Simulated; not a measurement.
Harmonic frequencies (cm⁻¹) at PBE0-D4/def2-TZVP from the program: 136, 148, 184, 186, 255, 281, 304, 308, 405, 643, 686, 725, 776, 780, 793, 885, 896, 934, 1282, 1284, 1443, 1447, 1453, 1455, 1587, 3052, 3053, 3133, 3133, 3142, 3144, 3607, 3699.

Each molecule was computed in one conformer, which needn't be the lowest.

**Question.** Which molecule is it?
A. `CN[SiH](C)F`
B. `NCC[SiH2]F`
C. `C[Si](C)(N)F`
D. `FCNC[SiH3]`

**Answer.** C.

Wall times of runs on species here: PBE0-D4/def2-TZVP vibrational analysis (4 runs), 2.5 to 6.8 min each. They ran on 4 threads of various Arm Neoverse and Intel Xeon processors (where recorded). Some shared hosts; development build.
